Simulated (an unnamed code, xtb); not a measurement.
One start relaxed at several levels (xtb for GFN2-xTB, else the unnamed code in def2-TZVP; the unnamed code runs restricted): Se2Br2, start arrangement: one intended bridge.

```xyz
4

Se    -0.6104    -1.5264    -1.2089
Se     0.1313     0.0457     0.4459
Br     0.8399     0.5307     2.6959
Br    -0.3608     0.9499    -1.9329
```
Charge 0, spin multiplicity 1.

The start has about Cs symmetry, which a relaxation tends to keep; saddle points are then followed down their imaginary modes, and whether a run stops on one can hang on numerical noise. Bonds are judged by distance (1.2 times the sum of covalent radii, 1.32 for bridging hydrogen, 1.5 where pieces are held stiffly; atoms across a flat four-ring of two O, N, S or halogen bridges, and doubly bridged s-block atoms, are not joined).

| level | first stationary point | lowering from it (kcal/mol) | final structure | point group | Br–Se bonds (Å) | Se–Se bonds (Å) | lowest mode (cm⁻¹) | rough cost (core-s, shared machine) |
|---|---|---|---|---|---|---|---|---|
| GFN2-xTB | first-order saddle, 28i cm⁻¹ | 6.8 | a twisted (dihedral 90°) chain Br–Se–Se–Br Br[Se][Se]Br | C2 | 2.334 | 2.258 | 40 | - |
| PBE-D3(BJ) | minimum | 0.0 | a twisted (dihedral 87°) chain Br–Se–Se–Br Br[Se][Se]Br | C2 | 2.395 | 2.241 | 46 | 200 |

PBE-D3(BJ): The run left the plane of its flat start without a push: numerical noise or an electronic solution of lower symmetry broke it.
